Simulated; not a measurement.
Species: C₄H₁₂ClInN₂, SMILES `C[N](C)[In]([Cl])[N](C)C` (C–N–In–Cl torsion -4°, Cl–In–N–C torsion 4°) (charge 0, multiplicity 1).

Give a relaxed geometry from the program with PBE0-D3(BJ)/def2-SVP.

Several could match; the one computed here: the end point of this relaxation, one of several conformers (outside a Z-matrix the atoms follow the SMILES, hydrogens last).
Z-matrix (Å, degrees):
```
In
N 1 2.0123
C 2 1.4365 1 124.31
H 3 1.1008 2 111.69 1 -7.17
H 3 1.1095 4 106.94 2 122.38
H 3 1.1104 4 107.14 5 114.06
C 2 1.4384 3 114.36 4 179.05
H 7 1.1005 2 111.01 3 179.67
H 7 1.1093 8 107.45 2 -122.22
H 7 1.1099 8 107.48 9 -114.72
N 1 2.0123 2 131.79 3 6.67
C 11 1.4366 1 124.29 2 -6.49
H 12 1.1008 11 111.68 1 7.48
H 12 1.1095 13 106.93 11 -122.34
H 12 1.1103 13 107.15 14 -114.06
C 11 1.4383 12 114.36 13 -178.97
H 16 1.1005 11 111.01 12 -179.82
H 16 1.1092 17 107.45 11 122.19
H 16 1.1099 17 107.48 18 114.72
Cl 1 2.3586 2 114.05 3 -177.37
```
